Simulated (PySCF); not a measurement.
Species: C6H9P3S.
Numbering: `[PH2:1][CH2:2][CH2:3]/[P:4]=[P:5]/[c:6]1[cH:7][cH:8][cH:9][s:10]1`

Geometry (GFN2-xTB, Å), atoms numbered from 1 in this order:
```xyz
19
C6H9P3S angstrom
P      4.593   -0.741    0.259
C      2.835   -0.143    0.385
C      2.230    0.278   -0.947
P      0.486    0.914   -0.694
P     -0.461   -0.890   -0.710
C     -2.144   -0.390   -0.356
C     -2.675    0.801    0.070
C     -4.067    0.753    0.250
C     -4.592   -0.470   -0.032
S     -3.395   -1.592   -0.523
H      4.369   -1.562   -0.846
H      5.033    0.305   -0.553
H      2.249   -0.955    0.830
H      2.821    0.690    1.095
H      2.819    1.088   -1.387
H      2.231   -0.561   -1.647
H     -2.072    1.675    0.247
H     -4.655    1.592    0.578
H     -5.616   -0.783    0.019
```

NICS is the negative of the GIAO shielding at a point without a nucleus: at the ring centre (0) and 1 Å above and below it (1); zz is the component along the ring normal. Level: GIAO PBE0/pcSseg-1 (PySCF, non-relativistic, gas phase) on the GFN2-xTB geometry, one conformer.

Ring bond lengths (Å), with Mayer bond orders in brackets: C6–C7 1.372 (1.46), C7–C8 1.404 (1.32), C8–C9 1.361 (1.53), C9–S10 1.713 (1.20), S10–C6 1.743 (1.13).

What do the NICS probes read (ppm)?

```csv
ring,type,NICS(0),"NICS(1), two faces","NICS(1)zz, two faces",rms pucker (Å),"centre to ring atoms, mean (Å)"
C6–C7–C8–C9–S10,5-membered ring with S; formal bonds all aromatic,-11.0,-10.8 / -10.6,-25.6 / -24.8,0.00,1.29
```

What can be read from them?

- C6–C7–C8–C9–S10: mean NICS(1)zz -25.2 ppm, shielded, aromatic by this magnetic criterion (flat ring, no four-coordinate atom).

How equal are the bonds by HOMA? HOMA = 1 − mean of α(R − Ropt)² over the ring bonds, with Krygowski's 1993 parameters (CC: Ropt 1.388 Å, α 257.7 Å⁻²; CS: Ropt 1.677 Å, α 94.09 Å⁻²).

- C6–C7–C8–C9–S10: HOMA 0.83; the largest term is that of S10–C6, α(R − Ropt)² = 0.41. The geometric and the magnetic index point the same way.

At the first NICS(1) probe listed for ring C6–C7–C8–C9–S10, 1 Å off the ring, what do the in-plane components average?

The isotropic value is a third of the trace: (3 × -10.8 − (-25.6))/2 = -3.4 ppm.

List the ring angles and the Hirshfeld charges of the ring atoms.

- C6–C7–C8–C9–S10: C6 110.6° (-0.101 e), C7 113.2° (-0.066 e), C8 112.7° (-0.066 e), C9 112.2° (-0.073 e), S10 91.3° (+0.112 e); sum 540.0° against 540° for a flat convex ring.

How shielded are the nuclei of the rings and their hydrogens (means over atoms taken as equivalent)?

```csv
atoms,environment,σ isotropic (ppm)
C6,substituted aromatic carbon,26.7
C7,aromatic CH carbon,58.1
C8,aromatic CH carbon,54.4
C9,aromatic CH next to a ring sulfur,40.9
S10,thiophene-type sulfur,240.4
H17,aromatic hydrogen,22.85
H18,aromatic hydrogen,24.38
H19,aromatic hydrogen,23.92
```

Time and hardware: the PBE0/pcSseg-1 NMR shielding run behind this (19 atoms in its input) needed 70 s of wall time on one thread of Arm Neoverse V2, with a peak memory of 1.1 GiB. The host was shared, so the time is rough.
